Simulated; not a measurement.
Cm7+, 89 electrons, occupied as [Hg] 5f5 6p4.

All-electron calculation, scalar-relativistic Kohn-Sham, SCAN, spin-polarised, spherical densities, finite nucleus; open shells are filled with parallel spins first (spin-orbit coupling, left out, can overturn this in heavy ions); meta-GGA in the generalised Kohn-Sham scheme; Fermi nuclear charge, rms radius 5.8153 fm. Program: a radial shooting solver on a logarithmic mesh with Libxc functionals.

Energy parts (eV):
| part | energy |
|---|---|
| total | -848794.09 |
| kinetic | 1015831.47 |
| electron-nucleus | -2156141.74 |
| Hartree | 305343.73 |
| exchange-correlation | -13827.56 |

Orbitals (lengths in bohr, moments of r in powers of bohr; <r^-3> diverges for s and p1/2; r(max) is where P^2 peaks):
| orbital | occ. | eigenvalue (eV) | <1/r> | <r^-3> | r(max) |
|---|---|---|---|---|---|
| 1s up | 1 | -128931.3 | 132.6 | - | 0.007508 |
| 1s down | 1 | -128931.2 | 132.6 | - | 0.007508 |
| 2s up | 1 | -24625.96 | 31.32 | - | 0.04516 |
| 2s down | 1 | -24625.83 | 31.32 | - | 0.04516 |
| 2p up | 3 | -20163.94 | 25.52 | 57080 | 0.03908 |
| 2p down | 3 | -20163.78 | 25.52 | 57080 | 0.03908 |
| 3s up | 1 | -6392.849 | 11.50 | - | 0.1281 |
| 3s down | 1 | -6392.100 | 11.50 | - | 0.1281 |
| 3p up | 3 | -5162.175 | 9.885 | 14090 | 0.1319 |
| 3p down | 3 | -5161.321 | 9.886 | 14090 | 0.1319 |
| 3d up | 5 | -4158.472 | 9.114 | 1500 | 0.1083 |
| 3d down | 5 | -4157.686 | 9.114 | 1500 | 0.1083 |
| 4s up | 1 | -1749.951 | 5.029 | - | 0.2848 |
| 4s down | 1 | -1749.291 | 5.027 | - | 0.2849 |
| 4p up | 3 | -1347.169 | 4.382 | 3793 | 0.3061 |
| 4p down | 3 | -1346.575 | 4.382 | 3792 | 0.3062 |
| 4d up | 5 | -963.5888 | 3.955 | 372.0 | 0.3089 |
| 4d down | 5 | -962.8389 | 3.955 | 372.0 | 0.3090 |
| 4f up | 7 | -567.5485 | 3.613 | 84.53 | 0.2665 |
| 4f down | 7 | -566.4082 | 3.614 | 84.56 | 0.2666 |
| 5s up | 1 | -471.3458 | 2.296 | - | 0.5855 |
| 5s down | 1 | -468.9874 | 2.298 | - | 0.5851 |
| 5p up | 3 | -344.2753 | 1.978 | 940.6 | 0.6523 |
| 5p down | 3 | -341.4392 | 1.981 | 944.3 | 0.6511 |
| 5d up | 5 | -215.1193 | 1.667 | 78.16 | 0.7282 |
| 5d down | 5 | -211.3614 | 1.673 | 78.85 | 0.7260 |
| 6s up | 1 | -142.5319 | 1.030 | - | 1.210 |
| 6s down | 1 | -137.8496 | 1.035 | - | 1.204 |
| 6p up | 3 | -108.2342 | 0.8642 | 192.8 | 1.404 |
| 6p down | 1 | -103.2793 | 0.8590 | 191.8 | 1.407 |
| 5f up | 5 | -95.5357 | 1.210 | 10.51 | 0.8932 |

The highest occupied level is 5f up at -95.536 eV. For comparison, the ionisation energy in NIST's Atomic Spectra Database is 112 eV (theoretical). In exact Kohn-Sham theory the highest level is minus the ionisation energy, but local and semilocal functionals leave it too shallow, through self-interaction and a potential that decays too fast; potentials with the right tail come closer. The electron density at the nucleus is 9.647e+06 e/bohr^3 (large components only). The spin density at the nucleus is -64.90 e/bohr^3 (1s -3.03, 2s -3.32, 3s -17.64, 4s 29.84, 5s -28.18, 6s -42.57). The density falls to 0.001 e/bohr^3 at r = 2.93 bohr. Summed over all electrons, <r^2> = 35.85 bohr^2, which gives a Langevin (diamagnetic) susceptibility term of -28.4 x 10^-6 cm^3/mol. Spin moment in Bohr magnetons: 7.

Empty levels of this run are not shown, since the potential may be unsettled where no density lies.

The calculation behind this took 0.3 s on one thread (processor not recorded).
